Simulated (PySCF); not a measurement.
B2(mu-H)2(H)4 (B2H6), SMILES B.B (of the two monomers; the molecule is their bridged dimer), neutral, multiplicity 1. Atoms are numbered in the order given.

```xyz
8

B      0.0000     0.0000     0.8735
B      0.0000     0.0000    -0.8735
H      0.9821     0.0000     0.0000
H      0.0000     1.0401     1.4532
H      0.0000    -1.0401     1.4532
H     -0.9821     0.0000     0.0000
H      0.0000     1.0401    -1.4532
H      0.0000    -1.0401    -1.4532
```

Coordinates come from a PBE0-D3(BJ)/def2-TZVP optimisation. The isomer is the one that the SMILES or the coordinates give; other isomers of the formula were not compared.

Level of theory: B3LYP/def2-TZVPD (PySCF).

Gas-phase values at a fixed geometry.

```
Quantity                                                                                                        Value
---------------------------------------------------------------------------------------------  ----------------------
total energy                                                                                        -53.31097 hartree
point group                                                                                                       D2h
highest occupied level                                                                                       -9.05 eV
lowest empty level                                                                                           -1.14 eV
orbital gap                                                                                                   7.91 eV
dipole moment                                                                                                  0.00 D
quadrupole, principal values (traceless, Buckingham form, about the centre of nuclear charge)  -2.61, -1.10, 3.71 D·Å
mean static polarisability                                                                       33.8 bohr³ (5.01 Å³)
polarisability, principal values                                                               28.3, 32.9, 40.2 bohr³
```
